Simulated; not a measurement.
Program: an electronic-structure code. Geometries: PBE0-D4/def2-TZVP. ΔE: electronic, gas phase. CCSD(T)/CBS is the MP2 limit (def2-TZVPP, def2-QZVPP) plus CCSD(T) − MP2 in def2-TZVPP, frozen cores. This one scheme is used for every species. DFT in def2-TZVPP. For Ge outer-core shells are correlated without core-valence functions, which leaves a few kJ/mol of doubt a bond. Scalar relativity is left out up to krypton. Each species was taken in one conformer, which may not be the lowest.

Consider the redistribution: `CSBS` + `[CH3][GeH]([F])[Cl]` → `FBS` + `C[S][GeH]([CH3])[Cl]`.

Q: Is it downhill or uphill in electronic energy at CCSD(T)/CBS, and by how much? (An estimate is asked.)

A: the program gave: Downhill: ΔE = -25.7 kJ/mol.

Q: What do these levels give: PBE-D4, CAM-B3LYP-D4, BLYP, BHLYP, LC-ωPBE, SCS-MP2/def2-QZVPP? (Best estimate.)

A: the program gave: PBE-D4 -20.7, CAM-B3LYP-D4 -25.0, BLYP -19.2, BHLYP -25.2, LC-ωPBE -19.2, SCS-MP2/def2-QZVPP -23.5 kJ/mol.

Largest T1 diagnostic among the species: 0.014.

The D4 term adds −4.2 kJ/mol with B3LYP and −2.6 kJ/mol with PBE0; it sums over pairs of atoms, weighted by their polarisabilities, and B3LYP, whose exchange is more repulsive, gets the larger term. Leaving LDA and LC-ωPBE aside and taking each functional with its dispersion term where it has one, the values, not all of them listed here, spread over 11.6 kJ/mol, from BHLYP-D4 to B97M-V. LDA lies −3.3 kJ/mol from PBE without D4. From r2SCAN to r2SCAN0 (25 % exact exchange), in def2-TZVPP and without D4, ΔE moves by −3.8 kJ/mol.

B3LYP here is the variant with VWN-RPA as its local correlation; programs differ in this.

Wall-clock times of runs on species here (5 to 12 atoms): BHLYP-D4/def2-TZVPP single point (4 runs), 0.7 to 5.5 s each on 2 to 4 threads, plus one NVIDIA H100 GPU for one of the runs; CCSD(T)/def2-QZVPP single point (2 runs), 3.1 to 5.9 min each on 2 to 3 threads, plus one NVIDIA H100 GPU for one of the runs. The processor was Intel Xeon Platinum 8259CL (where recorded). Some hosts and some GPUs were shared, so the times are rough. The program was a development build.
